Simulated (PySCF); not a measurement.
## A survey of ³¹P NMR shifts

A single conformation, relativity neglected, isolated molecule, fast rotation and ring inversion assumed for equivalent nuclei. GFN2-xTB geometry; shielding tensors at PBE0/pcSseg-1 (GIAO); PySCF 2.14.0 with density-fitted response routines.

Shieldings were converted by a linear fit to measured shifts: ³¹P: δ = 270.09 − 0.828σ (rms 18.1 ppm, 64 shifts vs H3PO4, solution or neat liquid). A few per cent of atoms miss by over 2 rms, more outside the fitted compound classes.

(1) Give the ³¹P shifts of `CC(C)[P@](=O)(O)C(F)(F)F`, `COc1[nH]c(C)cp1`, `N#C[C@@H]1CC[C@H]1[SiH2]P`, `O=[PH]1CC=CC1`, `PCCP1CCSCC1`.

(2) Match the shifts 220.4, 185.6, 16.7, -3.4, -31.5, -103.2 ppm to `CC(=O)c1cncpc1`, `O=[P@H]1C=CCC1`, `CCC1=C[P@@H]1=O`, `CC#C[P@@H](C)=O`, `C=C(C)[P@@H](=O)CC#N`, `CC(=O)c1ncccp1`.

Answers

(1) 
```
                                                     compound                                           environment  δ (ppm)
                                     CC(C)[P@](=O)(O)C(F)(F)F                         phosphorus bonded to 2 C, 2 O     31.2
                                              COc1[nH]c(C)cp1        phosphorus bonded to 2 C, in a 5-membered ring     19.8
                                    N#C[C@@H]1CC[C@H]1[SiH2]P                          phosphorus bonded to Si, 2 H   -255.3
                                                O=[PH]1CC=CC1  phosphorus bonded to 2 C, O, H, in a 5-membered ring     21.0
[PH2:1][CH2:2][CH2:3][P:4]1[CH2:5][CH2:6][S:7][CH2:8][CH2:9]1    P4: phosphorus bonded to 3 C, in a 6-membered ring    -38.2
[PH2:1][CH2:2][CH2:3][P:4]1[CH2:5][CH2:6][S:7][CH2:8][CH2:9]1                       P1: phosphorus bonded to C, 2 H   -140.4
```

(2) 220.4: CC(=O)c1ncccp1 (phosphorus bonded to 2 C, in a 6-membered ring); 185.6: CC(=O)c1cncpc1 (phosphorus bonded to 2 C, in a 6-membered ring); 16.7: O=[P@H]1C=CCC1 (phosphorus bonded to 2 C, O, H, in a 5-membered ring); -3.4: C=C(C)[P@@H](=O)CC#N (phosphorus bonded to 2 C, O, H); -31.5: CC#C[P@@H](C)=O (phosphorus bonded to 2 C, O, H); -103.2: CCC1=C[P@@H]1=O (phosphorus bonded to 2 C, O, H, in a 3-membered ring).

Timing: 11 timed runs behind this (PBE0/pcSseg-1 NMR shielding; inputs of 13 to 23 atoms) took 19 s to 1.9 min of wall time each (median 46 s), on one thread of various Arm Neoverse processors (where recorded). Some hosts were shared, so the times are rough.
